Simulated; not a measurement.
SiH2Me(NEt2) (C₅H₁₅NSi). Total charge 0; singlet. Geometry PBE-D4/def2-SVP; atoms count from 1.

```tsv
atom	x (Å)	y (Å)	z (Å)
C1	-0.479	-2.821	-0.025
C2	1.284	0.660	-0.436
C3	1.219	0.375	-1.943
C4	-1.079	0.982	0.259
C5	-1.039	2.237	1.139
N6	0.139	0.179	0.328
Si7	0.125	-1.404	1.077
H8	1.541	-1.695	1.509
H9	-0.781	-1.331	2.282
H10	-0.487	-3.780	0.536
H11	0.176	-2.946	-0.911
H12	-1.511	-2.630	-0.386
H13	2.205	0.201	-0.016
H14	1.403	1.757	-0.275
H15	1.192	-0.716	-2.141
H16	0.313	0.821	-2.403
H17	2.101	0.797	-2.468
H18	-1.297	1.272	-0.797
H19	-1.941	0.353	0.567
H20	-0.906	1.962	2.204
H21	-0.201	2.906	0.857
H22	-1.978	2.822	1.042
```

Another isomer (singlet) lies 1.19 eV lower at PBE0-D4/def2-TZVP; other spin states weren't run for this one.

Estimate the Mulliken populations from the PBE0/def2-TZVP orbitals of the program.


```csv
atom,charge (e)
C1,-0.49
C2,-0.15
C3,-0.36
C4,-0.15
C5,-0.36
N6,-0.16
Si7,0.21
H8,-0.04
H9,-0.04
H10,0.13
H11,0.13
H12,0.14
H13,0.12
H14,0.09
H15,0.11
H16,0.11
H17,0.12
H18,0.09
H19,0.11
H20,0.12
H21,0.11
H22,0.12
```
Mulliken values and Mayer orders depend strongly on the basis.

And the Mayer bond orders between bonded heavy atoms (over 0.3)?

C1–Si7 0.98 (1.89 Å); C2–C3 1.01 (1.53 Å); C2–N6 0.97 (1.46 Å); C4–C5 1.02 (1.53 Å); C4–N6 0.96 (1.46 Å); N6–Si7 1.16 (1.75 Å).
